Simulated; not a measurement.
Isolated molecules relaxed with PBE0-D4/def2-TZVP; ΔE leaves out vibrations. CCSD(T)/CBS adds triple-zeta CCSD(T) − MP2 to the extrapolated MP2 energy (def2 sets, frozen cores). DFT in def2-TZVPP. B3LYP here is the variant with VWN-RPA as its local correlation; programs differ in this. def2 core potentials past Kr. For Ga, Zr outer-core shells are correlated without core-valence functions, which leaves a few kJ/mol of doubt a bond. Scalar relativity is left out up to krypton. One conformer a species, not always the lowest.

Reaction (substitution at a C–Ga bond): `C[CH](C)[GaH][CH](C)C` + `C[O][Zr]([NH2])([Cl])[O]C` → `C[O][Zr]([Cl])([NH]C(C)C)[O]C` + `C[CH](C)[GaH2]`

CCSD(T)/CBS gives +0.32 eV.

Task: Another level gave +0.27 eV. Which?
A. B3LYP/def2-TZVPP
B. revPBE/def2-TZVPP
C. RPA@PBE/def2-TZVPP
D. r2SCAN-D4/def2-TZVPP

Result: D. r2SCAN-D4 0.27, revPBE 0.39, B3LYP 0.33, RPA@PBE/def2-TZVPP 0.22 eV.

Largest T1 diagnostic among the species: 0.016.

From BLYP to BHLYP (50 % exact exchange), in def2-TZVPP and without D4, ΔE moves by −0.08 eV. Leaving LDA and LC-ωPBE aside and taking each functional with its dispersion term where it has one, the values, not all of them listed here, spread over 0.16 eV, from B97M-V to B2PLYP. LDA lies −0.15 eV from PBE without D4.

CCSD(T)/CBS has its own doubt, a few kJ/mol and more with outer-core shells, so smaller differences from it don't rank the levels.

Wall-clock times of runs on species here (13 to 24 atoms): LC-wPBE/def2-TZVPP single point (4 runs), 2.7 to 21 s each on 2 to 5 threads, plus one NVIDIA H100 GPU for 3 of the runs; PBE0-D4/def2-TZVP vibrational analysis (2 runs), 2.5 to 4.4 min each on 2 to 4 threads, plus one NVIDIA H100 GPU for one of the runs. They ran on AMD EPYC 7R13 or Arm Neoverse V2 (where recorded). Some hosts and some GPUs were shared with other jobs. The program was a development build.
